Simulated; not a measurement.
All-electron atom: Cr V in [Ar] 3d2. Method: non-relativistic Kohn-Sham, TASK exchange with Perdew-Wang LDA correlation, spin-unpolarised, spherical densities, point nucleus; meta-GGA in the generalised Kohn-Sham scheme; computed with a radial shooting solver on a logarithmic mesh with Libxc functionals.

Local quantities along the radius. ELF = 1/(1 + alpha^2) is the electron localisation function; alpha = (tau - tau_W)/tau_unif compares the Pauli kinetic energy density with that of the uniform gas.

| r (bohr) | ELF | alpha |
|---|---|---|
| 0.004274 | 1.000 | 0.01607 |
| 0.00539 | 1.000 | 0.01727 |
| 0.006853 | 1.000 | 0.01899 |
| 0.008642 | 1.000 | 0.02133 |
| 0.01099 | 0.999 | 0.02485 |
| 0.01385 | 0.999 | 0.02998 |
| 0.01761 | 0.999 | 0.03835 |
| 0.02221 | 0.997 | 0.05188 |
| 0.02824 | 0.994 | 0.07699 |
| 0.03561 | 0.985 | 0.1241 |
| 0.04527 | 0.951 | 0.2273 |
| 0.05709 | 0.833 | 0.4480 |
| 0.07258 | 0.542 | 0.9194 |
| 0.09153 | 0.304 | 1.512 |
| 0.1164 | 0.305 | 1.508 |
| 0.1467 | 0.526 | 0.9488 |
| 0.1865 | 0.760 | 0.5618 |
| 0.2352 | 0.837 | 0.4412 |
| 0.2991 | 0.761 | 0.5602 |
| 0.3802 | 0.344 | 1.381 |
| 0.4794 | 0.133 | 2.550 |
| 0.6095 | 0.445 | 1.117 |
| 0.7686 | 0.785 | 0.5234 |
| 0.9771 | 0.824 | 0.4627 |
| 1.232 | 0.711 | 0.6373 |
| 1.567 | 0.378 | 1.284 |
| 1.976 | 0.065 | 3.791 |
| 2.511 | 0.004 | 15.57 |
| 3.167 | 0.000 | 67.35 |

On this mesh the ELF has minima near r = 0.10, 0.48 bohr, which separate the shells, and maxima near 0.24 (0.84), 0.87 (0.83).

Self-consistent cycle (total energy in hartree, residual of the potential): 1: -1036.786889, 6e+00; 2: -1038.918780, 3e+00; 3: -1040.042137, 4e-01; 4: -1040.042778, 1e-01; 5: -1040.044294, 5e-03; 6: -1040.044297, 1e-03; 7: -1040.044297, 1e-04; 8: -1040.044297, 1e-05; 9: -1040.044297, 9e-07.

Time and hardware: the calculation behind this took 0.06 s of wall time on one thread of Intel Xeon Platinum 8488C. The host was shared, so the time is rough.
